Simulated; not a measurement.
Reactions of C₂H₃Cl₂FO₂Si (`CC(=O)O[Si](F)(Cl)Cl`).

Isolated molecules relaxed with PBE0-D4/def2-TZVP; ΔE leaves out vibrations. CBS: MP2 limit from def2 TZ/QZ plus the TZ coupled-cluster correction, frozen cores. This one scheme is used for every species. def2 core potentials past Kr. For Te outer-core shells are correlated without core-valence functions, which leaves a few kJ/mol of doubt a bond. One conformer a species, not always the lowest.

(1) Order these by ΔE at CCSD(T)/CBS, lowest first. (Best estimate.)
A. `CC(=O)O[Si](F)(Cl)Cl` + CH₃SH → `CS[Si](F)(Cl)Cl` + `CC(=O)O`
B. `CC(=O)O[Si](F)(Cl)Cl` + `N=C=O` → `O=C=N[Si](F)(Cl)Cl` + `CC(=O)O`
C. `CC(=O)O[Si](F)(Cl)Cl` + `C=CC[SiH3]` → `F[Si]([SiH3])(Cl)Cl` + `C=CCOC(C)=O`
D. `CC(=O)O[Si](F)(Cl)Cl` + `[SiH3][TeH]` → `CC(=O)[Te][SiH3]` + `O[Si](F)(Cl)Cl`
E. `CC(=O)O[Si](F)(Cl)Cl` + `O[SiH2]O` → `O[SiH2]O[Si](F)(Cl)Cl` + `CC(=O)O`
F. `CC(=O)O[Si](F)(Cl)Cl` + `COC[SiH2]O` → `O[SiH2][Si](F)(Cl)Cl` + `COCOC(C)=O`

Largest T1 diagnostic: 0.018, for `N=C=O`.

Results:

(1) E (-42.2 kJ/mol), B (-8.5 kJ/mol), D (+8.9 kJ/mol), A (+24.1 kJ/mol), F (+132.3 kJ/mol), C (+161.9 kJ/mol).

Wall times of runs on species here: PBE0-D4/def2-TZVP vibrational analysis (13 runs), 7.5 s to 3.4 min each. They ran on 2 to 4 threads of various AMD EPYC, Arm Neoverse and Intel Xeon processors (where recorded), plus one NVIDIA H100 GPU for one of the runs. Some shared hosts and GPUs; development build.
